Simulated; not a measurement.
Polarisabilities and homonuclear dispersion coefficients (atomic units). Code: a radial shooting solver on a logarithmic mesh with Libxc functionals. Model: non-relativistic Kohn-Sham, LDA (Slater exchange, Perdew-Wang correlation), spin-polarised, spherical densities, point nucleus; open shells are filled with parallel spins first (spin-orbit coupling, left out, can overturn this in heavy ions). Response by self-consistent Sternheimer equations with the Hartree and adiabatic LDA kernel. For heavy and open-shell atoms this level of theory can miss by tens of per cent. "Uncoupled" leaves out the induced potential. Quadrupole and octupole values are given only where no p, d or f shell is open. The Sternheimer factor gamma scales a distant field gradient at the nucleus by 1 - gamma.

[
 {"species": "P3+", "configuration": "[Ne] 3s2", "alpha1 (bohr^3)": "6.485", "alpha1, uncoupled": "11.00", "alpha2 (bohr^5)": "13.60", "alpha3 (bohr^7)": "46.07", "C6": "16.05", "C8": "217.6", "Sternheimer gamma": "-0.719", "recommended alpha1": "-"},
 {"species": "In", "configuration": "[Kr] 4d10 5s2 5p1", "alpha1 (bohr^3)": "73.98", "alpha1, uncoupled": "111.3", "alpha2 (bohr^5)": "-", "alpha3 (bohr^7)": "-", "C6": "767.8", "C8": "-", "Sternheimer gamma": "-", "recommended alpha1": "65 +/- 4"},
 {"species": "Mg", "configuration": "[Ne] 3s2", "alpha1 (bohr^3)": "71.39", "alpha1, uncoupled": "122.2", "alpha2 (bohr^5)": "869.8", "alpha3 (bohr^7)": "16740", "C6": "623.0", "C8": "43800", "Sternheimer gamma": "-0.183", "recommended alpha1": "71.2 +/- 0.4"},
 {"species": "Ni", "configuration": "[Ar] 3d8 4s2", "alpha1 (bohr^3)": "46.26", "alpha1, uncoupled": "83.77", "alpha2 (bohr^5)": "-", "alpha3 (bohr^7)": "-", "C6": "366.9", "C8": "-", "Sternheimer gamma": "-", "recommended alpha1": "49 +/- 3"},
 {"species": "Be", "configuration": "[He] 2s2", "alpha1 (bohr^3)": "43.80", "alpha1, uncoupled": "80.58", "alpha2 (bohr^5)": "370.0", "alpha3 (bohr^7)": "5897", "C6": "263.9", "C8": "13560", "Sternheimer gamma": "0.855", "recommended alpha1": "37.74 +/- 0.03"},
 {"species": "Cu", "configuration": "[Ar] 3d10 4s1", "alpha1 (bohr^3)": "41.52", "alpha1, uncoupled": "62.10", "alpha2 (bohr^5)": "387.9", "alpha3 (bohr^7)": "6428", "C6": "266.8", "C8": "12670", "Sternheimer gamma": "-9.82", "recommended alpha1": "46.5 +/- 0.5"},
 {"species": "Tc2+", "configuration": "[Kr] 4d5", "alpha1 (bohr^3)": "8.818", "alpha1, uncoupled": "12.55", "alpha2 (bohr^5)": "-", "alpha3 (bohr^7)": "-", "C6": "47.34", "C8": "-", "Sternheimer gamma": "-", "recommended alpha1": "-"},
 {"species": "C+", "configuration": "[He] 2s2 2p1", "alpha1 (bohr^3)": "6.107", "alpha1, uncoupled": "9.982", "alpha2 (bohr^5)": "-", "alpha3 (bohr^7)": "-", "C6": "14.66", "C8": "-", "Sternheimer gamma": "-", "recommended alpha1": "-"},
 {"species": "Ar+", "configuration": "[Ne] 3s2 3p5", "alpha1 (bohr^3)": "7.097", "alpha1, uncoupled": "11.11", "alpha2 (bohr^5)": "-", "alpha3 (bohr^7)": "-", "C6": "32.08", "C8": "-", "Sternheimer gamma": "-", "recommended alpha1": "-"},
 {"species": "Ge2+", "configuration": "[Ar] 3d10 4s2", "alpha1 (bohr^3)": "10.44", "alpha1, uncoupled": "18.36", "alpha2 (bohr^5)": "31.38", "alpha3 (bohr^7)": "174.6", "C6": "40.52", "C8": "751.1", "Sternheimer gamma": "-5.95", "recommended alpha1": "-"}
]

Recommended values: Schwerdtfeger and Nagle, table of static dipole polarisabilities (2023 update), measured or computed.

Beside tabulated values, note that relativity, absent from the non-relativistic runs, is large for the heavy elements.

Cost: 10 timed runs behind this needed 0.27 to 5.2 s of wall time each (median 1.3 s), on one thread (processor not recorded).
